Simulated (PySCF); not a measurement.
Ga(H)(SeH)2 (GaH₃Se₂), SMILES [SeH][GaH][SeH]. Heavy atoms are numbered as in [GaH:1]([SeH:3])[SeH:5]. Hydrogens are named by the atom that carries them.

Geometry optimised at B3LYP-D3(BJ)/def2-SVP. The structure was generated by enumeration; whether it is a known compound was not checked. Other conformers were not sampled.

These are PBE/def2-TZVPD in PySCF values and carry that method's errors.

Mulliken values depend strongly on the basis, most of all with diffuse functions as here. ESP charges are fitted to the potential on shells at 1.4 to 2.0 van der Waals radii. Atomic charges (e), one atom of each kind:

| atom | meta-Löwdin | IAO | ESP fit | Mulliken |
|---|---|---|---|---|
| Ga1 (GaH) | … | 0.32 | 0.22 | 0.42 |
| H on Ga1 | … | -0.10 | -0.02 | -0.09 |
| Se3 (SeH) | … | -0.18 | -0.21 | -0.32 |
| H on Se3 | … | 0.07 | 0.11 | 0.16 |

### Question
What belongs in the gaps? (The exact figures need the calculation; the answer reports its results.)

### Answer

- Ga1 (GaH), meta-Löwdin: 0.22
- H on Ga1, meta-Löwdin: -0.03
- Se3 (SeH), meta-Löwdin: -0.17
- H on Se3, meta-Löwdin: 0.08
